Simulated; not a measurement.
Results of a calculation; reference values are marked as such.
Effect of the nuclear size on neutral darmstadtium, [Rn] 5f14 6d9 7s1. Code: a radial shooting solver on a logarithmic mesh with Libxc functionals. Model: Dirac Kohn-Sham, relativistic LDA (MacDonald-Vosko exchange, VWN5 correlation), spin-unpolarised, spherical densities, finite nucleus; open shells fill j = l - 1/2 first; Fermi nuclear charge, rms radius 6.05 fm. The rms radius is varied about that value; shifts are against it.

rms radius (fm)  total energy shift (eV)  density at nucleus (e/bohr^3)  1s1/2 shift (meV)  2s1/2 shift (meV)  6s1/2 shift (meV)  6p1/2 shift (meV)  7s1/2 shift (meV)  6d5/2 shift (meV)  7p1/2 (empty) shift (meV)
5.4409                              -411                      3.132e+07            -147000             -30500               -147              -19.0              -15.0               2.81                     -0.426
5.7254                              -220                      2.995e+07             -78700             -16300              -78.8              -10.2              -8.05               1.51                     -0.229
6.0522                                 0                      2.852e+07              0.000              0.000              0.000              0.000              0.000              0.000                      0.000
6.3911                               230                      2.718e+07              82200              17000               82.2               10.7               8.39              -1.57                      0.241
7.541                               1020                      2.347e+07             365000              75500                364               47.7               37.1              -6.99                       1.08

Slopes of the eigenvalues against <r^2> in GHz/fm^2, as finite differences over the two radii next to the reference (eigenvalue slopes, not the field-shift constants of lines): 1s1/2 4830000, 2s1/2 1000000, 6s1/2 4830, 6p1/2 626, 7s1/2 493, 6d5/2 -92.4, 7p1/2 (empty) 14.1.

Run times: 5 timed runs behind this needed 0.22 s of wall time each, on one thread (processor not recorded).
